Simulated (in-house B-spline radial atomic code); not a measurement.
**RPA and G0W0 on wB97X: Mc**

Configuration [Rn] 5f14 6d10 7s2 7p3, highest spin, mean-field start wB97X. Computed with a B-spline radial code for spherical atoms: all electrons, scalar-relativistic (spin-free one-electron X2C), finite nucleus, each spin shell either full or empty, empty states to l = 9 with an (l + 1/2)⁻⁴ tail; G0W0 by contour deformation at full frequency.

Without the two-electron picture change, the correlation of inner shells comes somewhat too large for so heavy an element.

Spin-orbit coupling, left out, splits p levels strongly here.

Command:
```bash
python run_gw.py task.json out
```
Settings (radii: box in bohr, nucleus in fm):
```
Z                        115
electrons                115
configuration            [Rn] 5f14 6d10 7s2 7p3
hamiltonian              x2c
method                   wb97x
lmax                     9
rms_radius               6.10357
spin_polarised           True
box_radius               40
intervals                71
```

Time taken, with all properties: 37 s on 1 thread of Arm Neoverse N1, on a shared host.

Energies (hartree):

| term | value |
| --- | --- |
| mean-field total | -50571.07375 |
| Hartree-Fock functional on these orbitals | -50550.13452 |
| direct second order | -12.452 |
| second-order exchange | 2.977 |
| SOSEX correction | 2.8381 |

Task: What is the RPA correlation energy, and what remains with SOSEX?

Result: RPA gives -11.061 hartree (-2.62 eV per electron); RPA + SOSEX gives -8.2231, and the second-order doubles -9.4752 hartree (no singles). RPA lacks exchange-type terms and so overcorrelates at short range.

Quasi-particle levels (eV):

| level | occupied | mean field | Σx - vxc | Σc | QP weight | G0W0 |
| --- | --- | --- | --- | --- | --- | --- |
| 7p up | yes | -7.502 | -0.53 | ? | ? | ? |
| 7s down | yes | -20.841 | 0.18 | -1.20 | 0.911 | -21.859 |
| 6d down | yes | -25.325 | -2.40 | 0.60 | 0.882 | -27.122 |

G0W0 = mean field + (Σx - vxc) + Σc, with Σc (partial-wave tail included) taken at the quasi-particle energy. Only the outer levels were computed. Levels of low weight are left out.

Task: Where does G0W0 put 7p up?

Result: At -8.503 eV, with Σc = -0.47 eV and a quasi-particle weight of 0.942.
